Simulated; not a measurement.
Results of a calculation; reference values are marked as such.
Al, 13 electrons, occupied as [Ne] 3s2 3p1. Code: a radial shooting solver on a logarithmic mesh with Libxc functionals. Model: Dirac Kohn-Sham, PBEsol, spin-unpolarised, spherical densities, finite nucleus; open shells are shared between the two j in proportion to 2j + 1; Fermi nuclear charge, rms radius 3.061 fm.

Unscreened Slater integrals over Kohn-Sham orbitals (cm^-1). Large and small components are both included.

| integral | value |
|---|---|
| F0(3p3/2,3p3/2) | 58158 |
| F2(3p3/2,3p3/2) | 28761 |
| F0(3p3/2,3p1/2) | 58237 |
| G2(3p3/2,3p1/2) | 28798 |
| F0(3p3/2,3s1/2) | 65999 |
| G1(3p3/2,3s1/2) | 40872 |
| F0(3p3/2,2p3/2) | 80541 |
| F2(3p3/2,2p3/2) | 9480.8 |
| G0(3p3/2,2p3/2) | 3691.3 |
| G2(3p3/2,2p3/2) | 3460.3 |
| F0(3p1/2,3p1/2) | 58316 |
| F0(3p1/2,3s1/2) | 66116 |
| G1(3p1/2,3s1/2) | 41014 |
| F0(3p1/2,2p3/2) | 80750 |
| G2(3p1/2,2p3/2) | 3463.2 |
| F0(3s1/2,3s1/2) | 77950 |
| F0(3s1/2,2p3/2) | 104480 |
| G1(3s1/2,2p3/2) | 6264.5 |
| F0(2p3/2,2p3/2) | 335070 |
| F2(2p3/2,2p3/2) | 152530 |

The run behind this took 0.1 s (wall time) on one thread (processor not recorded).
